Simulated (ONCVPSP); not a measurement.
**Transferability test, ONCV potential for Re (Z = 75)**

rhenium (Re), optimised norm-conserving Vanderbilt (ONCV), made with ONCVPSP 4.0.1 (PBE, scalar-relativistic). Core [Kr] 4d10 4f14, reference 5s2 5p6 5d5 (charge +2). Waves: 5s: rc 1.10 bohr, ncon 4, nbas 7, qcut 5.4 1/bohr, 2 projectors, debl 1 Ha; 5p: rc 1.75 bohr, ncon 4, nbas 8, qcut 8.2 1/bohr, 1 projector; 5d: rc 2.30 bohr, ncon 3, nbas 7, qcut 8 1/bohr, 2 projectors, debl 1.8 Ha. Local part: polynomial inside 1.10 bohr (lpopt 5, dvloc0 -1 Ha). Core correction: Teter function, fcfact 4.8, rcfact 1.25.

In the s channel the program set the typed energies aside and used -3.744, 0.250 Ha.

Energies are relative to the spin-unpolarised reference configuration 5s2 5p6 5d5; without spin polarisation the order of configurations can differ from experiment.

```
valence configuration  charge  ΔE all-electron (eV)  error AE − PS (meV)
      5s2 5p6 5d5 6s2       0               -25.571                  +18
      5s2 5p6 5d5 6s1      +1               -16.322                 +8.6
          5s2 5p6 5d4      +3                27.129                 -3.7
      5s2 5p6 5d6 6s1       0               -24.627                  +11
```

Levels in the configuration 5s2 5p6 5d5 6s1:

```
level  all-electron (eV)  pseudo (eV)
   5s            -93.025      -93.016
   5p            -54.811      -54.805
   5d            -12.942      -12.946
   6s            -12.683      -12.689
```

Time and hardware: the ONCVPSP run behind this needed 4.1 s of wall time on one thread (processor not recorded).
